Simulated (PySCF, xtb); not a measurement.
Al(H)2(Me)(MeCN) (C3H8AlN), SMILES CC#N.[CH3][AlH2] (of its parts, which are bonded in the computed structure), neutral, multiplicity 1.

Harmonic wavenumbers (cm⁻¹) from GFN2-xTB (xtb 6.7.1) at its own minimum, in rising order: 30, 41, 59, 74, 118, 288, 294, 369, 383, 388, 448, 599, 602, 714, 778, 983, 988, 1013, 1324, 1355, 1393, 1395, 1471, 1471, 1642, 1665, 2372, 2898, 2900, 2916, 3013, 3013, 3016.

**Question.** What does B3LYP-D3(BJ)/def2-SVP (PySCF) give at its own minimum? (An estimate is asked for; the answer gives what the named calculation found.)

**Answer.** 14, 61, 88, 125, 189, 296, 385, 404, 412, 534, 574, 623, 742, 745, 785, 969, 1038, 1038, 1209, 1384, 1433, 1433, 1435, 1436, 1847, 1865, 2429, 3003, 3048, 3083, 3089, 3145, 3145. Paired by order, the mean absolute difference is 74 cm⁻¹ and the zero-point energies are 57.2 and 60.1 kcal/mol.
